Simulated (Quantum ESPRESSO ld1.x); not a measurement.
Input (ld1.x (Quantum ESPRESSO 7.5)):

```
 &input
    atom='Np',
    iswitch=1,
    rel=2,
    dft='PZ',
    config='[Kr] 4d6 5s0 5p0',
    rel_dist='average',
    verbosity='high',
    lsmall=.true.,
    prefix='ld1',
    max_out_wfc=37,
    file_charge='ld1.rho',
 /
```

Command: `OMP_NUM_THREADS=1 ld1.x < ld1.in > ld1.out`

Standard output:

```
     Program LD1 v.7.5 starts

     --------------------------- All-electron run ----------------------------

     dirac relativistic calculation

     atomic number is 93.00
     dft =PZ   lsd =0 sic =0 latt =0  beta=0.20 tr2=1.0E-14
     Exchange-correlation= PZ
                           (   1   1   0   0   0   0   0)
     mesh =2143 r(mesh) =  99.82319 a.u. xmin = -8.00 dx = 0.00800
     1 Ry =  13.60569312 eV, c = 137.03599908

     n l j   nl                  e(Ry)          e(Ha)          e(eV)
     Spin orbit split results
     1 0 0.5 1S 1( 2.00)   -8926.248871481   -4463.124435741-121447.8028848
     2 0 0.5 2S 1( 2.00)   -1828.807963673    -914.403981837 -24882.1999346
     2 1 0.5 2P 1( 2.00)   -1770.940330385    -885.470165193 -24094.8706744
     2 1 1.5 2P 1( 4.00)   -1473.996260105    -736.998130052 -20054.7407794
     3 0 0.5 3S 1( 2.00)    -600.699712596    -300.349856298  -8172.9359486
     3 1 0.5 3P 1( 2.00)    -575.002047675    -287.501023838  -7823.3014058
     3 1 1.5 3P 1( 4.00)    -504.816670263    -252.408335132  -6868.3806990
     4 0 0.5 4S 1( 2.00)    -271.804815444    -135.902407722  -3698.0929083
     4 1 0.5 4P 1( 2.00)    -260.350705505    -130.175352753  -3542.2518035
     4 1 1.5 4P 1( 4.00)    -237.711047058    -118.855523529  -3234.2235582
     3 2 1.5 3D 1( 4.00)    -465.178506078    -232.589253039  -6329.0760011
     3 2 2.5 3D 1( 6.00)    -450.938392920    -225.469196460  -6135.3293915
     4 2 1.5 4D 1( 2.40)    -220.234224621    -110.117112310  -2996.4392754
     4 2 2.5 4D 1( 3.60)    -215.659206410    -107.829603205  -2934.1929816
     5 0 0.5 5S 1( 0.00)    -153.618810427     -76.809405214  -2090.0903926
     5 1 0.5 5P 1( 0.00)    -148.107860209     -74.053930104  -2015.1100951
     5 1 1.5 5P 1( 0.00)    -138.411411344     -69.205705672  -1883.1831875
     Averaged results
     1 0     1S 1( 2.00)   -8926.248871481   -4463.124435741-121447.8028848
     2 0     2S 1( 2.00)   -1828.807963673    -914.403981837 -24882.1999346
     2 1     2P 1( 6.00)   -1572.977616865    -786.488808433 -21401.4507444
     3 0     3S 1( 2.00)    -600.699712596    -300.349856298  -8172.9359486
     3 1     3P 1( 6.00)    -528.211796067    -264.105898034  -7186.6876012
     4 0     4S 1( 2.00)    -271.804815444    -135.902407722  -3698.0929083
     4 1     4P 1( 6.00)    -245.257599874    -122.628799937  -3336.8996400
     3 2     3D 1(10.00)    -456.634438184    -228.317219092  -6212.8280353
     4 2     4D 1( 6.00)    -217.489213694    -108.744606847  -2959.0914991
     5 0     5S 1( 0.00)    -153.618810427     -76.809405214  -2090.0903926
     5 1     5P 1( 0.00)    -141.643560966     -70.821780483  -1927.1588233

     final scf error:  2.4E-15 reached in  33 iterations

     Etot =  -53997.515755 Ry,  -26998.757878 Ha, -734673.628771 eV

     Ekin =   67497.749462 Ry,   33748.874731 Ha,  918353.665672 eV
     Encl = -131796.716641 Ry,  -65898.358320 Ha,-1793185.681232 eV
     Eh   =   11033.719624 Ry,    5516.859812 Ha,  150121.403210 eV
     Exc  =    -732.268201 Ry,    -366.134100 Ha,   -9963.016420 eV

     normalization and overlap integrals

     s(1S/1S) =  1.000000  <r> =   0.0134  <r2> =    0.0003  r(max) =   0.0079
     LC norm =  0.86914562 + SC norm =  0.13085438 =  1.00000000
     s(1S/2S) = -0.000000
     s(1S/3S) = -0.000000
     s(1S/4S) =  0.000000
     s(1S/5S) =  0.000000
     s(2S/2S) =  1.000000  <r> =   0.0556  <r2> =    0.0037  r(max) =   0.0476
     LC norm =  0.96908901 + SC norm =  0.03091099 =  1.00000000
     s(2S/3S) =  0.000000
     s(2S/4S) = -0.000000
     s(2S/5S) =  0.000000
     s(2P/2P) =  1.000000  <r> =   0.0449  <r2> =    0.0026  r(max) =   0.0346
     LC norm =  0.96897528 + SC norm =  0.03102472 =  1.00000000
     s(2P/3P) =  0.000000
     s(2P/4P) =  0.000000
     s(2P/5P) =  0.000000
     s(2P/2P) =  1.000000  <r> =   0.0553  <r2> =    0.0037  r(max) =   0.0429
     LC norm =  0.97388622 + SC norm =  0.02611378 =  1.00000000
     s(2P/3P) =  0.000000
     s(2P/4P) =  0.000000
     s(2P/5P) =  0.000000
     s(3S/3S) =  1.000000  <r> =   0.1435  <r2> =    0.0237  r(max) =   0.1347
     LC norm =  0.98917953 + SC norm =  0.01082047 =  1.00000000
     s(3S/4S) =  0.000000
     s(3S/5S) =  0.000000
     s(3P/3P) =  1.000000  <r> =   0.1347  <r2> =    0.0212  r(max) =   0.1244
     LC norm =  0.98924195 + SC norm =  0.01075805 =  1.00000000
     s(3P/4P) =  0.000000
     s(3P/5P) =  0.000000
     s(3P/3P) =  1.000000  <r> =   0.1525  <r2> =    0.0270  r(max) =   0.1413
     LC norm =  0.99063421 + SC norm =  0.00936579 =  1.00000000
     s(3P/4P) =  0.000000
     s(3P/5P) =  0.000000
     s(4S/4S) =  1.000000  <r> =   0.2920  <r2> =    0.0962  r(max) =   0.2881
     LC norm =  0.99534577 + SC norm =  0.00465423 =  1.00000000
     s(4S/5S) =  0.000000
     s(4P/4P) =  1.000000  <r> =   0.2873  <r2> =    0.0939  r(max) =   0.2812
     LC norm =  0.99542702 + SC norm =  0.00457298 =  1.00000000
     s(4P/5P) =  0.000000
     s(4P/4P) =  1.000000  <r> =   0.3146  <r2> =    0.1122  r(max) =   0.3096
     LC norm =  0.99589637 + SC norm =  0.00410363 =  1.00000000
     s(4P/5P) =  0.000000
     s(3D/3D) =  1.000000  <r> =   0.1313  <r2> =    0.0201  r(max) =   0.1094
     LC norm =  0.99079292 + SC norm =  0.00920708 =  1.00000000
     s(3D/4D) =  0.000000
     s(3D/3D) =  1.000000  <r> =   0.1365  <r2> =    0.0217  r(max) =   0.1139
     LC norm =  0.99113742 + SC norm =  0.00886258 =  1.00000000
     s(3D/4D) =  0.000000
     s(4D/4D) =  1.000000  <r> =   0.3017  <r2> =    0.1044  r(max) =   0.2927
     LC norm =  0.99606306 + SC norm =  0.00393694 =  1.00000000
     s(4D/4D) =  1.000000  <r> =   0.3091  <r2> =    0.1094  r(max) =   0.2998
     LC norm =  0.99617461 + SC norm =  0.00382539 =  1.00000000
     s(5S/5S) =  1.000000  <r> =   0.5046  <r2> =    0.2850  r(max) =   0.5207
     LC norm =  0.99754247 + SC norm =  0.00245753 =  1.00000000
     s(5P/5P) =  1.000000  <r> =   0.5053  <r2> =    0.2870  r(max) =   0.5207
     LC norm =  0.99759075 + SC norm =  0.00240925 =  1.00000000
     s(5P/5P) =  1.000000  <r> =   0.5409  <r2> =    0.3286  r(max) =   0.5596
     LC norm =  0.99777086 + SC norm =  0.00222914 =  1.00000000

     LC charge = 41.28125165 + SC charge =  0.71874835 = 42.00000000

     ------------------------ End of All-electron run ------------------------
```

Run on one thread of a shared host, so times are rough (Intel(R) Xeon(R) Processor @ 2.60GHz): 0.63 s of CPU time, 1.1 s wall, 33 iterations on 2143 mesh points.
